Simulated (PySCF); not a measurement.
Positional isomers: thieno[3,2-b]thiophene methoxy+silyl. Gas-phase values, no solvent. One relaxed conformer stands for each flexible species; it need not be the lowest. Strings in code marks are SMILES.

Level of theory: M06-2X/def2-TZVP // PBE0-D3(BJ)/def2-SVP run with PySCF 2.14.0. All candidates: neutral, multiplicity 1. Excitations are Tamm–Dancoff values on a coarser integration grid. The basis has no diffuse functions, so Rydberg states are missing or too high.

The T1 excitation (TDA) is 3.45 eV and the HOMO–LUMO gap is 7.04 eV. The S1 excitation (TDA) is 5.04 eV.

Task: Say which member has these values.
(A) `COc1cc2sc([SiH3])cc2s1` (C–O–C–S torsion 0°)
(B) `COc1csc2cc([SiH3])sc12` (C–O–C–C torsion 0°)
(C) `COc1c([SiH3])sc2ccsc12` (C–O–C–C torsion 177°)
(D) `COc1sc2ccsc2c1[SiH3]` (C–O–C–S torsion 1°)

Result: D, `COc1sc2ccsc2c1[SiH3]` (C–O–C–S torsion 1°). The others give `COc1csc2cc([SiH3])sc12` (C–O–C–C torsion 0°): 3.44 eV, 6.76 eV, 4.82 eV; `COc1c([SiH3])sc2ccsc12` (C–O–C–C torsion 177°): 3.23 eV, 6.61 eV, 4.70 eV; `COc1cc2sc([SiH3])cc2s1` (C–O–C–S torsion 0°): 3.32 eV, 6.77 eV, 4.82 eV
